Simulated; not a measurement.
Species: As. Configuration: [Ar] 3d10 4s1 4p3 4d1 (not the ground configuration). All-electron calculation, Dirac Kohn-Sham, LDA (Slater exchange, Perdew-Wang correlation), spin-unpolarised, spherical densities, finite nucleus; open shells fill j = l - 1/2 first; Fermi nuclear charge, rms radius 4.0968 fm. Program: a radial shooting solver on a logarithmic mesh with Libxc functionals.

Unscreened Slater integrals over Kohn-Sham orbitals (eV). Large and small components are both included. Empty in this configuration: 4d5/2.

integral,value
"F0(4d3/2,4d3/2)",3.2450
"F2(4d3/2,4d3/2)",1.4775
"F0(4d3/2,4p3/2)",4.5098
"F2(4d3/2,4p3/2)",1.1894
"G1(4d3/2,4p3/2)",1.0480
"G3(4d3/2,4p3/2)",0.61031
"F0(4d3/2,4p1/2)",4.5169
"G1(4d3/2,4p1/2)",1.0144
"F0(4d3/2,4s1/2)",4.5841
"G2(4d3/2,4s1/2)",0.48487
"F0(4d3/2,4d5/2)",3.2365
"F2(4d3/2,4d5/2)",1.4744
"G2(4d3/2,4d5/2)",1.4744
"G4(4d3/2,4d5/2)",0.91417
"F0(4p3/2,4p3/2)",10.629
"F2(4p3/2,4p3/2)",5.5038
"F0(4p3/2,4p1/2)",10.723
"G2(4p3/2,4p1/2)",5.5486
"F0(4p3/2,4s1/2)",11.700
"G1(4p3/2,4s1/2)",7.5696
"F0(4p3/2,4d5/2)",4.4854
"F2(4p3/2,4d5/2)",1.1742
"G1(4p3/2,4d5/2)",1.0280
"G3(4p3/2,4d5/2)",0.59881
"F0(4p1/2,4p1/2)",10.820
"F0(4p1/2,4s1/2)",11.830
"G1(4p1/2,4s1/2)",7.7399
"F0(4p1/2,4d5/2)",4.4923
"G3(4p1/2,4d5/2)",0.57988
"F0(4s1/2,4s1/2)",13.214
"F0(4s1/2,4d5/2)",4.5581
"G2(4s1/2,4d5/2)",0.47328
"F0(4d5/2,4d5/2)",3.2281
"F2(4d5/2,4d5/2)",1.4714
"F4(4d5/2,4d5/2)",0.91251

The run behind this took 0.14 s on one thread (processor not recorded).
